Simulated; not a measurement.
PBE against B3LYP (VWN5) for Al2H4O2, multiplicity 1. Each level is taken at its own relaxed geometries (where no basis is named, def2-TZVP; correlated levels with the program's default frozen cores; DFT functionals carry a dispersion term only where D3 is named).

The structure compared is the lowest at B3LYP (VWN5) among those that both levels reach and that pass the checks made (modes over 15 cm⁻¹, clear bonding, no singlet with degenerate open orbitals and, where defined, T1 under 0.022 for singlets or 0.03 for open shells and <S²> within 0.1 of the pure value). Its geometry at B3LYP (VWN5):

```xyz
8

O      0.4649    -0.2265    -0.0846
Al    -1.2048    -0.3477    -0.2207
O     -2.1392     0.9517     0.3491
Al     2.1212     0.0227     0.1105
H     -1.8716    -1.6198    -0.8537
H     -3.0965     0.9704     0.3128
H      2.9255     0.6956    -1.0679
H      2.8005    -0.4463     1.4546
```
Charge 0, spin multiplicity 1.

```csv
quantity,PBE,B3LYP (VWN5),MP2,PBE − B3LYP (VWN5)
[OH][Al]([OH])[AlH2] (C2v) above [OH][AlH][O][AlH2] (Cs) (kcal/mol),32.9,38.7,41.9,-5.8
mean Al–H bond (Å),1.589,1.575,1.572,+0.015
mean O–Al bond (Å),1.700,1.688,1.693,+0.012
mean O–H bond (Å),0.967,0.958,0.960,+0.009
highest mode (cm⁻¹),3798,3902,3915,-104
harmonic zero-point energy (kcal/mol),23.39,24.15,24.47,-0.76
```

Energy differences are electronic, without zero-point terms. The ab initio and DFT runs are restricted. MP2 started from a stationary point reached with B3LYP (VWN5)/def2-TZVP. Only some starts were tried; other isomers or loose complexes may lie lower. Modes are matched by rank, not by symmetry. 

B3LYP (VWN5) is itself an approximate functional, so these are differences between two approximations. Differences are taken before rounding.
Bonds are judged by distance (1.2 times the sum of covalent radii, 1.32 for bridging hydrogen, 1.5 where pieces are held stiffly; atoms across a flat four-ring of two O, N, S or halogen bridges, and doubly bridged s-block atoms, are not joined).
